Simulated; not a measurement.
The fermium ion Fm2+, configuration [Rn] 5f12 (the NIST ground configuration). All-electron calculation, scalar-relativistic Kohn-Sham, LDA (Slater exchange, VWN5 correlation), spin-polarised, spherical densities, point nucleus; open shells are filled with parallel spins first (spin-orbit coupling, left out, can overturn this in heavy ions); hard spherical wall at 6 bohr. Program: a radial shooting solver on a logarithmic mesh with Libxc functionals.

Normalised radial functions P(r) = r R(r), r in bohr:

r	5d down	5f up	7s up
0.0005825	0.0000	0.0000	0.0253
0.0007831	0.0000	0.0000	0.0301
0.001053	0.0001	0.0000	0.0355
0.001416	0.0001	0.0000	0.0414
0.001918	0.0002	0.0000	0.0474
0.002579	0.0005	0.0000	0.0527
0.003468	0.0011	0.0000	0.0562
0.0047	0.0024	0.0000	0.0564
0.006319	0.0052	0.0000	0.0509
0.008495	0.0110	0.0001	0.0374
0.01142	0.0229	0.0004	0.0140
0.01548	0.0472	0.0011	-0.0198
0.02081	0.0915	0.0030	-0.0558
0.02798	0.1679	0.0080	-0.0809
0.03762	0.2844	0.0204	-0.0748
0.05098	0.4332	0.0499	-0.0204
0.06855	0.5468	0.1094	0.0639
0.09216	0.5097	0.2142	0.1163
0.1239	0.2001	0.3627	0.0621
0.1679	-0.3553	0.5080	-0.0876
0.2258	-0.7622	0.5254	-0.1579
0.3035	-0.5567	0.2973	-0.0126
0.4114	0.3232	-0.1924	0.2034
0.5531	1.1694	-0.7157	0.1503
0.7436	1.3271	-1.0079	-0.1671
0.9998	0.8753	-0.9690	-0.3534
1.355	0.3530	-0.7165	-0.1304
1.822	0.0896	-0.4403	0.3262
2.449	0.0129	-0.2270	0.6590
3.293	0.0009	-0.0940	0.6422
4.463	0.0000	-0.0266	0.3420
6	0.0000	0.0000	0.0000

5d down: eigenvalue -150.66 eV, 2 radial nodes at r = 0.139, 0.373 bohr, <r> = 0.743 bohr, 90 % of the charge inside 1.08 bohr. 5f up: eigenvalue -20.434 eV, 1 radial node at r = 0.370 bohr, <r> = 1.10 bohr, 90 % of the charge inside 1.78 bohr. 7s up (empty): eigenvalue -15.575 eV, 6 radial nodes at r = 0.0131, 0.0550, 0.142, 0.308, 0.644, 1.48 bohr, <r> = 2.98 bohr, 90 % of the charge inside 4.16 bohr.

Time and hardware: the run behind this took 0.38 s (wall time) on one thread of Arm Neoverse V2. The host was shared, so the time is rough.
